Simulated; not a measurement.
Reactions of CH6AlBO, SMILES `B[O][AlH][CH3]`.

Program: an electronic-structure code. Geometries: PBE0-D4/def2-TZVP. ΔE: electronic, gas phase. CCSD(T)/CBS adds triple-zeta CCSD(T) − MP2 to the extrapolated MP2 energy (def2 sets, frozen cores). This one scheme is used for every species, atoms too. No spin–orbit coupling; open shells (•) take unrestricted orbitals. Spin–orbit coupling would lower the free atoms: a little for Al, B, C, O. Bonds to Br are less sure, by a few kJ/mol each and by 10 to 20 or more in all where they break to atoms, as the def2 sets lack core-valence functions. Scalar relativity is left out up to krypton. One conformer a species, not always the lowest.

```tsv
reaction	CCSD(T)/CBS(def2) (kJ/mol)
`B[O][AlH][CH3]` + `[NH2][AlH2]` → `[CH3][AlH][NH][AlH2]` + `BO`	43
`B[O][AlH][CH3]` + `CBN` → `CB[NH][AlH][CH3]` + `BO`	62
`B[O][AlH][CH3]` → Al• + B• + C• + 6 H• + O•	3662
`B[O][AlH][CH3]` + `C=C(S)Cl` → `BSC(=C)Cl` + `[CH3][AlH][OH]`	42
`B[O][AlH][CH3]` + `[NH2][AlH][OH]` → `B[O][AlH][NH2]` + `[CH3][AlH][OH]`	0
`B[O][AlH][CH3]` + BH₃ → `B[O][AlH][BH2]` + CH₄	24
`B[O][AlH][CH3]` + `C#CO` → `C#C[O][AlH][CH3]` + `BO`	-20
`B[O][AlH][CH3]` → `B[CH2][AlH][OH]`	?
`B[O][AlH][CH3]` + H₂S → `[CH3][AlH][SH]` + `BO`	?
`B[O][AlH][CH3]` + `C[SiH](O)Br` → `BO[SiH](C)Br` + `[CH3][AlH][OH]`	?
```

Problem. Fill in the missing values. (An estimate is asked.)

Solution. The calculation gave: `B[O][AlH][CH3]` → `B[CH2][AlH][OH]`: +100.8 kJ/mol; `B[O][AlH][CH3]` + H₂S → `[CH3][AlH][SH]` + `BO`: +19.1 kJ/mol; `B[O][AlH][CH3]` + `C[SiH](O)Br` → `BO[SiH](C)Br` + `[CH3][AlH][OH]`: +4.9 kJ/mol.

Largest T1 diagnostic: 0.018, for Al•.

Wall-clock times of runs on species here (3 to 14 atoms): PBE0-D4/def2-TZVP relaxation (21 runs), 0.6 s to 1.7 min each; PBE0-D4/def2-TZVP vibrational analysis (20 runs), 1.7 s to 3.7 min each. They ran on 2 to 4 threads of various AMD EPYC, Arm Neoverse and Intel Xeon processors (where recorded). Some hosts were shared, and the program was a development build.
